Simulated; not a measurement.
Values are calculated unless marked as measured or tabulated.
Np23+, 70 electrons, occupied as [Xe] 4f14 5d2. Code: a radial shooting solver on a logarithmic mesh with Libxc functionals. Model: Dirac Kohn-Sham, PBE, spin-unpolarised, spherical densities, finite nucleus; open shells fill j = l - 1/2 first; Fermi nuclear charge, rms radius 5.7436 fm.

Normalised radial functions P(r) = r R(r) (large component), r in bohr:

```
   r/bohr * 5p1/2, o 5d3/2 (the largest magnitude, 1.42, reaches the edge; | marks zero, & curves that meet)
0.0005383                             &
0.0007009                             &
  0.00092                             o*
 0.001198                             o*
  0.00156                             o*
 0.002048                             o*
 0.002666                             o*
 0.003472                             o *
 0.004521                             o *
 0.005934                             o  *
 0.007726                             o   *
  0.01006                             o    *
  0.01321                             |o     *
   0.0172                             |o      *
  0.02239                             | o      *
  0.02939                             |  o    *
  0.03827                             |    o*
  0.04983                             |*      o
  0.06489                       *     |         o
  0.08517                  *          |          o
   0.1109                  *          |       o
   0.1444                          *  |o
   0.1895                    o        |         *
   0.2468              o              |                *
   0.3214                 o           |        *
   0.4218                  *          |  o
   0.5493  *                          |                  o
   0.7153  *                          |                         o
   0.9314              *              |                   o
    1.222                        *    |        o
    1.592                            *| o
    2.073                             &
```

5p1/2: eigenvalue -753.55 eV, 3 radial nodes at r = 0.0515, 0.153, 0.365 bohr, <r> = 0.642 bohr, 90 % of the charge inside 0.904 bohr. 5d3/2: eigenvalue -581.71 eV, 2 radial nodes at r = 0.150, 0.405 bohr, <r> = 0.742 bohr, 90 % of the charge inside 1.05 bohr.

Time and hardware: the run behind this took 0.16 s of wall time on one thread (processor not recorded).
